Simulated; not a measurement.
`B[Si](B)(C)[SiH3]` + `[AlH2][SH]` → `B[S][AlH2]` + `B[SiH](C)[SiH3]` at 400 K and 1 bar (cleavage of the B–Si bond).

Program: an electronic-structure code. Geometries: PBE0-D4/def2-TZVP. ΔE: electronic, gas phase. CCSD(T)/CBS adds triple-zeta CCSD(T) − MP2 to the extrapolated MP2 energy (def2 sets, frozen cores). This one scheme is used for every species. Close contacts that the SMILES don't draw, and that count in the energies: H···B 1.31 Å in `B[Si](B)(C)[SiH3]`.

```tsv
species	CCSD(T)/CBS energy (Eh)	H − E (kJ/mol)	S (J/(mol·K))
`B[Si](B)(C)[SiH3]`	-671.76307	321.1	427.0
`[AlH2][SH]`	-641.61836	79.4	287.5
`B[S][AlH2]`	-667.02114	121.1	331.1
`B[SiH](C)[SiH3]`	-646.38404	276.9	414.8
```

H − E and S are ideal-gas, rigid-rotor, harmonic terms from PBE0-D4/def2-TZVP, for one conformer and one mirror image of each species. 1 Eh = 2625.50 kJ/mol, R = 8.31446 J/(mol·K).

By hand: ΔE, ΔH, ΔS and ΔG.

ΔE = (-667.02114) + (-646.38404) − (-671.76307) − (-641.61836) = -0.02375 Eh = -62.4 kJ/mol. Δ(H − E) = 121.1 + 276.9 − 321.1 − 79.4 = -2.5, so ΔH = -64.9 kJ/mol. ΔS = 331.1 + 414.8 − 427.0 − 287.5 = 31.4 J/(mol·K). ΔG = -64.9 − 400 × (31.4)/1000 = -77.5 kJ/mol.

By hand: the equilibrium constant, and the temperature at which ΔG would vanish if ΔH and ΔS stayed fixed.

log₁₀ K = −ΔG/(RT ln 10) = 10.1. ΔH and −TΔS have one sign here, so there is no such temperature.

ΔH outweighs TΔS. A doubt of 5 kJ/mol in ΔE shifts log₁₀ K by 0.7 here. Other conformers and mirror images would add mixing entropy, several J/(mol·K) or more a flexible species. These are equilibria of isolated gas molecules and say nothing of rates. Largest T1 diagnostic: 0.014 (customary marks: 0.02 for closed shells, 0.045 for open ones).

Wall-clock times of runs on species here (5 to 15 atoms): PBE0-D4/def2-TZVP relaxation (4 runs), 9 to 53 s each; PBE0-D4/def2-TZVP vibrational analysis (4 runs), 32 s to 3.2 min each. They ran on 2 to 4 threads of Arm Neoverse V1 (where recorded). Some hosts were shared, so the times are rough. The program was a development build.
